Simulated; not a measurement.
Values are calculated unless marked as measured or tabulated.
Ionisation ladder of caesium, from Cs to Cs21+. Each ion is in the ground configuration listed by NIST, and IE = E(next ion) - E(this ion). Code: a radial shooting solver on a logarithmic mesh with Libxc functionals. Model: scalar-relativistic Kohn-Sham, r2SCAN, spin-polarised, spherical densities, finite nucleus; open shells are filled with parallel spins first (spin-orbit coupling, left out, can overturn this in heavy ions); meta-GGA in the generalised Kohn-Sham scheme; Fermi nuclear charge, rms radius 4.8041 fm.

species      configuration  E (hartree)  IE, Delta-SCF (eV)  <r> HOMO (bohr)  IE, NIST (eV)       kind  error (eV)
Cs                [Xe] 6s1   -7787.6531               3.782             5.69          3.894       exp.      -0.112
Cs+                   [Xe]   -7787.5141              23.814             2.07         23.157       exp.      +0.657
Cs2+     [Kr] 4d10 5s2 5p5   -7786.6389              33.533             1.99         33.195  semi-emp.      +0.338
Cs3+     [Kr] 4d10 5s2 5p4   -7785.4066              43.421             1.92             43     theory      +0.421
Cs4+     [Kr] 4d10 5s2 5p3   -7783.8109              58.444             1.85             56     theory      +2.444
Cs5+     [Kr] 4d10 5s2 5p2   -7781.6632              69.944             1.80             69     theory      +0.844
Cs6+     [Kr] 4d10 5s2 5p1   -7779.0928              81.395             1.75             83     theory      -1.505
Cs7+         [Kr] 4d10 5s2   -7776.1015              110.48             1.55            110  semi-emp.        +0.4
Cs8+         [Kr] 4d10 5s1   -7772.0415              125.73             1.52          125.6  semi-emp.        +0.1
Cs9+             [Kr] 4d10   -7767.4210              211.35            0.811            213       exp.        -2.0
Cs10+             [Kr] 4d9   -7759.6541              236.92            0.796            233     theory        +3.9
Cs11+             [Kr] 4d8   -7750.9475              263.06            0.783            261     theory        +2.1
Cs12+             [Kr] 4d7   -7741.2801              289.70            0.770            289     theory        +0.7
Cs13+             [Kr] 4d6   -7730.6337              316.76            0.757            316     theory        +0.8
Cs14+             [Kr] 4d5   -7718.9930              355.29            0.742            352     theory        +3.3
Cs15+             [Kr] 4d4   -7705.9364              384.62            0.731            382     theory        +2.6
Cs16+             [Kr] 4d3   -7691.8018              414.44            0.721            413     theory        +1.4
Cs17+             [Kr] 4d2   -7676.5715              444.67            0.710            445     theory        -0.3
Cs18+             [Kr] 4d1   -7660.2301              475.26            0.700            476     theory        -0.7
Cs19+                 [Kr]   -7642.7645              604.75            0.666            597     theory        +7.7
Cs20+    [Ar] 3d10 4s2 4p5   -7620.5404              636.69            0.660            629     theory        +7.7
Cs21+    [Ar] 3d10 4s2 4p4   -7597.1427              667.89            0.653            666     theory        +1.9

Reference values: NIST Atomic Spectra Database (exp. = measured, semi-emp. = semi-empirical, theory = theoretical value adopted there). Errors are taken from the NIST values before rounding. The ionisation energy per charge of the ion left behind rises most, in proportion, at Cs+ ([Xe]), from 3.782 to 11.907 eV. Against the entries that are not theoretical the mean signed error is +0.1 % and the largest -2.9 %. Open shells are spherical and high-spin; term and fine-structure splittings are not resolved. Spin-orbit splitting is averaged out at the scalar-relativistic level.

Timing: 23 timed runs behind this needed 0.12 to 0.24 s of wall time each (median 0.16 s), on one thread (processor not recorded).
